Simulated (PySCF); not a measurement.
SMILES C[CH2][Ge]([CH2]C)[CH2]C, doublet (GFN2-xTB optimised geometry):

```
22

C     -1.057    -0.562    -2.974
C     -1.685    -1.409    -1.881
Ge    -1.177    -0.753     0.000
C      0.879    -0.753     0.000
C      1.504    -0.215     1.273
C     -1.707     1.237     0.000
C     -1.974     1.827     1.374
H     -1.387    -0.902    -3.957
H     -1.340     0.483    -2.867
H      0.028    -0.630    -2.942
H     -2.772    -1.384    -1.967
H     -1.375    -2.449    -1.987
H      1.228    -1.768    -0.191
H      1.171    -0.133    -0.849
H      1.183     0.809     1.456
H      2.593    -0.219     1.205
H      1.217    -0.821     2.130
H     -0.884     1.768    -0.482
H     -2.593     1.344    -0.626
H     -1.104     1.721     2.018
H     -2.810     1.319     1.851
H     -2.216     2.888     1.302
```

Method: unrestricted B3LYP/def2-SVP (PySCF).

Q: What are the frontier orbital energies (α orbitals alone; a β orbital can be the lowest empty one) and the dipole moment?

A: HOMO-2 -7.18 eV, HOMO-1 -7.17 eV, HOMO -5.32 eV, LUMO 1.17 eV, LUMO+1 1.42 eV; dipole moment 0.42 D.

On the same geometry unrestricted PBE/def2-SVP in PySCF gives HOMO-2 -6.19 eV, HOMO-1 -6.18 eV, HOMO -4.49 eV, LUMO 0.59 eV, LUMO+1 0.84 eV; dipole moment 0.55 D.

Meta-Löwdin charges at B3LYP/def2-SVP: C1 -0.27, C2 -0.33, Ge3 0.44, C4 -0.33, C5 -0.27, C6 -0.33, C7 -0.27, H8 0.09, H9 0.09, H10 0.09, H11 0.09, H12 0.09, H13 0.09, H14 0.09, H15 0.09, H16 0.09, H17 0.09, H18 0.09, H19 0.09, H20 0.09, H21 0.09, H22 0.09.
